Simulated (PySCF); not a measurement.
Cartesian coordinates in Å; atom numbers follow the order of the lines, from 1:
```xyz
4

Te    0.165    0.000    0.735
O     1.799   -0.018   -0.013
Cl   -0.965    1.782   -0.364
Cl   -0.999   -1.765   -0.357
```

Geometry: PBE0-D3(BJ)/def2-SVP; GIAO absolute shieldings from PySCF, gas phase, scalar relativity only through the core potential, averaged over equivalent atoms.

At PBE0/pcSseg-1 (def2-TZVP on Te) (115 basis functions, 6.2 s wall time on 1 thread of an Arm Neoverse V1, shared host):
```csv
atoms,σ (ppm)
O2,-227.8
Cl3/Cl4,480.8
```

Question: Predict the values at B3LYP/pcSseg-1 (def2-TZVP on Te) on the same geometry.

Answer: 
```json
{"atoms": "O2", "σ at B3LYP/pcSseg-1 (def2-TZVP on Te)": "-256.7", "change": "-28.9"}
{"atoms": "Cl3/Cl4", "σ at B3LYP/pcSseg-1 (def2-TZVP on Te)": "439.5", "change": "-41.3"}
```

The largest change is at Cl3/Cl4 (chlorine bonded to Te). Cost: 115 basis functions, 6 s wall time on 1 thread of an Arm Neoverse V1, shared host.

Te is described by an effective core potential, so it has no shielding of its own here; spin–orbit effects on the atoms bonded to it, which can be large, are absent, and the values of these neighbours are rough.
